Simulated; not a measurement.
Program: an electronic-structure code.

Input:

```yaml
crystal:
  periodic: [false, false, false]
  atoms:
    - { symbol: C, position_ang: [-1.588488, -0.374325, 1.100574] }
    - { symbol: C, position_ang: [-0.700764, -0.292811, 0.098057] }
    - { symbol: O, position_ang: [0.520314, 0.304694, 0.237473] }
    - { symbol: Al, position_ang: [1.809, 0.524163, -0.887686] }
    - { symbol: F, position_ang: [3.147873, 1.316902, -0.307801] }
    - { symbol: H, position_ang: [-1.371804, 0.039198, 2.089088] }
    - { symbol: H, position_ang: [-2.551049, -0.863014, 0.936093] }
    - { symbol: H, position_ang: [-0.921097, -0.710395, -0.897404] }
    - { symbol: H, position_ang: [1.744616, 0.009187, -2.385594] }
basis:
  gaussian: { orbitals: "6-31G*" }
hamiltonian:
  xc: pbe
neb:
  order_check: false
  images: 6
  f_tol: 0.05
  max_iterations: 8
  initial_path: idpp
  climbing: false
  final_atoms:
    - { symbol: C, position_ang: [-1.58056536, -0.3959342, 1.10133938] }
    - { symbol: C, position_ang: [-0.72138029, -0.25316458, 0.08119921] }
    - { symbol: O, position_ang: [0.5514986, 0.21832959, 0.24886355] }
    - { symbol: Al, position_ang: [1.85614211, 0.51859345, -0.83408211] }
    - { symbol: F, position_ang: [1.66172698, 0.21238138, -2.45958306] }
    - { symbol: H, position_ang: [-1.29931291, -0.13854417, 2.12590521] }
    - { symbol: H, position_ang: [-2.58668185, -0.77702298, 0.91494889] }
    - { symbol: H, position_ang: [-1.00098791, -0.51116504, -0.9511537] }
```

Run as:

```bash
$ dft run input.yaml --threads 1 --pin off --max-ram 2048MiB --backend cpu --events-out ev --progress --plain --runs-dir out
```

What happens when this is run?

The program refused the input.

```
Error: invalid value for `neb.final_atoms`: lists 8 atoms but crystal.atoms has 9 — the final endpoint must contain the same atoms in the same order
```

Time and hardware: the PBE/6-31G* path search behind this (9 atoms in its input) lasted 0.03 s of wall time on one thread of Intel Xeon Platinum 8488C (Sapphire Rapids). The host was shared, and the program was a development build.
